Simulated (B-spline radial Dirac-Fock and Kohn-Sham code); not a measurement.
# Conversion-electron coefficients: Pu, 488 keV

Z = 94 (plutonium), transition energy 488 keV. Level of theory: a Dirac-Hartree-Slater potential of the neutral atom with a Latter tail (no hole, which puts coefficients of high multipoles low close above an edge), finite nucleus with surface currents; an atomic code on a B-spline grid. Subshells that would emit electrons below 1 keV are left out.

Input file task.json (cfg lists n, l and occupation; rrms is the nuclear radius in fm):

```json
{"items": [{
  "Z": 94,
  "q": 0,
  "cfg": [[1, 0, 2], [2, 0, 2], [2, 1, 6], [3, 0, 2], [3, 1, 6], [3, 2, 10], [4, 0, 2], [4, 1, 6], [4, 2, 10], [4, 3, 14], [5, 0, 2], [5, 1, 6], [5, 2, 10], [5, 3, 6], [6, 0, 2], [6, 1, 6], [7, 0, 2]],
  "A": 244,
  "rrms": 5.8948,
  "do": "conversion",
  "gamma": [488.0],
  "edges": {"K": 121791.0, "L1": 23104.0, "L2": 22266.0, "L3": 18057.0, "M1": 5933.0, "M2": 5547.0, "M3": 4563.0, "M4": 3970.0, "M5": 3775.0, "N1": 1559.0, "N2": 1380.0, "N3": 1123.0, "N4": 846.0, "N5": 798.0, "N6": 436.0, "N7": 424.0, "O1": 350.0, "O2": 283.0, "O3": 213.0, "O4": 113.0, "O5": 102.0}
}]}
```

Command: `python xray2_run.py task.json out`

```csv
subshell,electron energy (keV),E1,E3,E4,M1,M4
K,366.21,0.0122,0.0807,0.189,0.251,2.41
L1,464.90,0.00172,0.0248,0.0905,0.0436,0.975
L2,465.73,0.000365,0.0688,0.337,0.00586,0.293
L3,469.94,0.000190,0.0125,0.0524,0.000194,0.427
M1,482.07,0.000401,0.00664,0.0258,0.0105,0.267
M2,482.45,9.47e-05,0.0192,0.0969,0.00158,0.0854
M3,483.44,5.23e-05,0.00366,0.0156,5.43e-05,0.135
M4,484.03,1.05e-06,6.69e-05,0.00122,1.21e-06,0.00328
M5,484.23,1.21e-06,4.58e-05,0.000519,8.76e-07,0.00144
total,,0.0152,0.227,0.860,0.317,4.78
```

Q: For a pure E1 transition, what fraction of decays emits a photon?

A: 1/(1 + α) = 0.985 with the total α = 0.0152; the total includes the outer subshells that are not listed.

Values without a named source are computed, but for edge energies of neutral atoms, which are taken from tables.
